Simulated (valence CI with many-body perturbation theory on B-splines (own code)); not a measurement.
# Ra⁷³⁺: electric-dipole lines

Level of theory: valence CI with perturbative core correlation (CI+MBPT): five valence electrons over a frozen Dirac-Fock core [Ne], a basis of 11 s, 11 p, 10 d, 8 f, 5 g, 2 h functions for each j, with the one-electron correlation potential Σ1 (screened to all orders), the two-electron term Σ2, the three-electron term Σ3, Breit, model QED; selected single and double excitations, second order for the rest, scaled by the run's own slope (own B-spline code, finite nucleus).

No measured spectrum was set against this ion. As an estimate, large intervals hold to a few tenths of a per cent, small ones and those within an open d or f shell to about a per cent. Among the levels kept, up to 3300 cm⁻¹ of a level comes from second order outside the variational space, and about a tenth of that is noise between levels of different J, which matters for small intervals.

Lines 51 to 100 of 581 in falling wavelength, among levels below 2543.9 eV, chosen from the strongest by gf and those to the six lowest levels. Wavelengths and rates use the calculated energies. Electric multipoles are in the length gauge, E1 and E2 with the static RPA response of the core. Weak lines are less certain than strong ones. Lines between different terms over intervals too small for the method are left out, as are lines whose strength nearly cancels. The highest levels of a list are the least certain.

Levels are named by their leading jj configuration (3d3/2^4 stands for four electrons in 3d with j = 3/2), which in mixed levels can hold well under half, so a name can repeat and another be missing. Letters in brackets count levels of one name in rising energy.

```csv
λ vac (nm),Upper,Lower,A (s⁻¹),S (a.u.)
4.870,(3s^2 3p1/2 3p3/2 3d3/2) J=1/2 [a],(3s^2 3p1/2 3p3/2^2) J=1/2,1.03e+10,1.17e-03
4.851,(3s 3p1/2^2 3p3/2 3d5/2) J=5/2 [b],(3s^2 3p1/2 3p3/2 3d5/2) J=5/2 [b],2.69e+10,9.09e-03
4.848,(3s 3p1/2^2 3d5/2^2) J=7/2,(3s^2 3p1/2 3d5/2^2) J=7/2,2.61e+10,1.17e-02
4.843,(3s^2 3p1/2 3p3/2 3d3/2) J=3/2 [a],(3s^2 3p1/2 3p3/2^2) J=1/2,4.75e+09,1.07e-03
4.827,(3s 3p1/2 3p3/2^3) J=3/2 [b],(3s^2 3p3/2^3) J=3/2,4.04e+10,8.97e-03
4.760,(3s 3p1/2^2 3d3/2 3d5/2) J=5/2 [b],(3s^2 3p1/2 3d3/2 3d5/2) J=7/2 [a],3.16e+10,1.01e-02
4.750,(3p1/2^2 3p3/2^2 3d3/2) J=5/2,(3s 3p1/2 3p3/2^2 3d3/2) J=7/2 [b],4.15e+10,1.32e-02
4.728,(3s 3p1/2^2 3p3/2 3d3/2) J=5/2 [b],(3s^2 3p1/2 3p3/2 3d3/2) J=7/2,7.25e+10,2.27e-02
4.709,(3s 3p1/2 3p3/2^2 3d5/2) J=7/2 [c],(3s^2 3p3/2^2 3d5/2) J=9/2,5.31e+10,2.19e-02
4.700,(3s 3p1/2 3p3/2^2 3d5/2) J=9/2 [c],(3s^2 3p3/2^2 3d5/2) J=9/2,4.55e+10,2.33e-02
4.681,(3s 3p1/2^2 3d3/2 3d5/2) J=3/2 [b],(3s^2 3p1/2 3d3/2 3d5/2) J=5/2 [a],4.33e+10,8.77e-03
4.673,(3s 3p1/2^2 3p3/2^2) J=3/2,(3s^2 3p1/2 3p3/2^2) J=3/2,2.77e+10,5.57e-03
4.659,(3p1/2^2 3p3/2^3) J=3/2,(3s 3p1/2 3p3/2^3) J=5/2,1.06e+11,2.12e-02
4.658,(3s 3p1/2^2 3p3/2 3d5/2) J=7/2 [b],(3s^2 3p1/2 3p3/2 3d5/2) J=9/2,6.27e+10,2.50e-02
4.642,(3s 3p1/2 3p3/2 3d3/2^2) J=5/2 [e],(3s^2 3p3/2 3d3/2^2) J=7/2,5.40e+10,1.60e-02
4.628,(3s 3p1/2^2 3p3/2 3d3/2) J=3/2 [b],(3s^2 3p1/2 3p3/2 3d3/2) J=5/2 [a],4.08e+10,7.99e-03
4.616,(3s 3p1/2 3p3/2^2 3d3/2) J=5/2 [e],(3s^2 3p3/2^2 3d3/2) J=7/2,6.32e+10,1.84e-02
4.608,(3s 3p1/2 3p3/2 3d3/2^2) J=5/2 [a],(3s 3p1/2 3p3/2^2 3d3/2) J=7/2 [a],4.34e+10,1.26e-02
4.605,(3s^2 3p1/2 3p3/2 3d3/2) J=5/2 [a],(3s^2 3p1/2 3p3/2^2) J=5/2,1.27e+10,3.67e-03
4.603,(3s 3p1/2 3p3/2^2 3d5/2) J=5/2 [c],(3s^2 3p3/2^2 3d5/2) J=7/2,3.67e+10,1.06e-02
4.568,(3s 3p1/2^2 3p3/2^2) J=1/2,(3s^2 3p1/2 3p3/2^2) J=3/2,5.00e+08,4.70e-05
4.514,(3p1/2^2 3p3/2^2 3d3/2) J=7/2,(3s 3p1/2 3p3/2^2 3d3/2) J=9/2,1.28e+11,4.67e-02
4.503,(3s 3p1/2^2 3d3/2^2) J=5/2,(3s 3p1/2^2 3p3/2 3d3/2) J=3/2 [b],3.27e+10,8.83e-03
4.500,(3s^2 3p1/2 3p3/2 3d3/2) J=3/2 [a],(3s^2 3p1/2 3p3/2^2) J=5/2,4.05e+10,7.28e-03
4.441,(3s 3p1/2^2 3p3/2 3d3/2) J=1/2 [b],(3s^2 3p1/2 3p3/2 3d3/2) J=3/2 [a],9.21e+10,7.96e-03
4.402,(3s 3p1/2^2 3p3/2 3d5/2) J=7/2 [b],(3s^2 3p1/2 3p3/2 3d5/2) J=7/2 [a],3.01e+10,1.01e-02
4.401,(3p1/2^2 3p3/2^2 3d3/2) J=1/2,(3p1/2^2 3p3/2^3) J=3/2,1.29e+11,1.09e-02
4.379,(3s^2 3p1/2 3p3/2 3d3/2) J=5/2 [a],(3s^2 3p1/2 3p3/2^2) J=3/2,3.23e+08,8.03e-05
4.365,(3s^2 3p1/2 3p3/2 3d3/2) J=7/2,(3s^2 3p1/2 3p3/2^2) J=5/2,3.43e+09,1.13e-03
4.313,(3s^2 3p1/2^2 3d3/2) J=3/2,(3s^2 3p1/2^2 3p3/2) J=3/2,1.99e+10,3.15e-03
4.304,(3s^2 3p1/2 3p3/2 3d3/2) J=1/2 [a],(3s^2 3p1/2 3p3/2^2) J=3/2,8.95e+09,7.04e-04
4.283,(3s^2 3p1/2 3p3/2 3d3/2) J=3/2 [a],(3s^2 3p1/2 3p3/2^2) J=3/2,2.53e+08,3.92e-05
4.152,(3p1/2^2 3p3/2^2 3d3/2) J=5/2,(3s 3p1/2 3p3/2^2 3d3/2) J=7/2 [a],4.55e+10,9.63e-03
4.014,(3s^2 3p1/2 3d3/2 3d5/2) J=9/2,(3s^2 3p1/2 3p3/2 3d5/2) J=9/2,2.49e+10,7.94e-03
3.886,(3s^2 3p1/2 3p3/2 3d3/2) J=1/2 [b],(3s^2 3p1/2 3p3/2^2) J=1/2,2.58e+09,1.49e-04
3.846,(3s^2 3p1/2 3p3/2 3d3/2) J=3/2 [b],(3s^2 3p1/2 3p3/2^2) J=1/2,2.39e+09,2.69e-04
3.839,(3s^2 3p1/2 3p3/2 3d3/2) J=5/2 [b],(3s^2 3p1/2 3p3/2^2) J=5/2,5.06e+09,8.48e-04
3.718,(3s 3p1/2^2 3d3/2 3d5/2) J=9/2,(3s 3p1/2^2 3p3/2 3d5/2) J=9/2,2.99e+10,7.59e-03
3.680,(3s^2 3p1/2 3p3/2 3d3/2) J=5/2 [b],(3s^2 3p1/2 3p3/2^2) J=3/2,8.06e+08,1.19e-04
3.661,(3s^2 3p1/2 3p3/2^2) J=5/2,(3s^2 3p1/2^2 3d5/2) J=5/2,9.48e+07,1.38e-05
3.626,(3s^2 3p1/2 3p3/2 3d3/2) J=3/2 [b],(3s^2 3p1/2 3p3/2^2) J=5/2,6.23e+09,5.87e-04
3.517,(3s^2 3p1/2 3p3/2 3d3/2) J=1/2 [b],(3s^2 3p1/2 3p3/2^2) J=3/2,1.40e+10,6.01e-04
3.484,(3s^2 3p1/2 3p3/2 3d3/2) J=3/2 [b],(3s^2 3p1/2 3p3/2^2) J=3/2,6.05e+08,5.05e-05
3.111,(3s 3p1/2^2 3d5/2^2) J=7/2,(3s^2 3p1/2 3d3/2 3d5/2) J=5/2 [b],6.41e+10,7.62e-03
2.769,(3s 3p1/2^2 3d3/2 3d5/2) J=7/2 [b],(3s^2 3p1/2 3d3/2^2) J=5/2,1.64e+11,1.37e-02
2.765,(3s^2 3p1/2 3p3/2 3d5/2) J=3/2 [a],(3s^2 3p1/2 3p3/2^2) J=1/2,4.77e+09,1.99e-04
2.751,(3s^2 3p1/2 3p3/2 3d5/2) J=7/2 [a],(3s^2 3p1/2 3p3/2^2) J=5/2,2.40e+09,1.97e-04
2.724,(3s 3p1/2^2 3d5/2^2) J=7/2,(3s^2 3p1/2 3d3/2 3d5/2) J=5/2 [a],6.27e+10,5.00e-03
2.701,(3s 3p1/2^2 3d5/2^2) J=5/2,(3s 3p1/2^2 3p3/2 3d5/2) J=3/2 [b],1.66e+11,9.71e-03
2.686,(3s 3p1/2^2 3d5/2^2) J=9/2,(3s 3p1/2^2 3p3/2 3d5/2) J=7/2 [b],1.59e+11,1.52e-02
```

Run time: the calculation behind this took 2.3 min of wall time on one thread of Intel Xeon Platinum 8559C (Emerald Rapids). The host was shared with other jobs.
